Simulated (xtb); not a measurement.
The three strongest harmonic IR lines of one isomer of the anion CHAlN⁻, run in its triplet state (not the singlet), unscaled. Computed with GFN2-xTB run with xtb.

```json
[
 {"wavenumber (cm⁻¹)": "341", "relative intensity": "6.0"},
 {"wavenumber (cm⁻¹)": "1049", "relative intensity": "100"},
 {"wavenumber (cm⁻¹)": "1642", "relative intensity": "79"}
]
```

### Question
Which structure gives these lines?
A. `[C-]#[N+][AlH-]`
B. `N#[C][AlH-]`

### Answer
A, `[C-]#[N+][AlH-]`
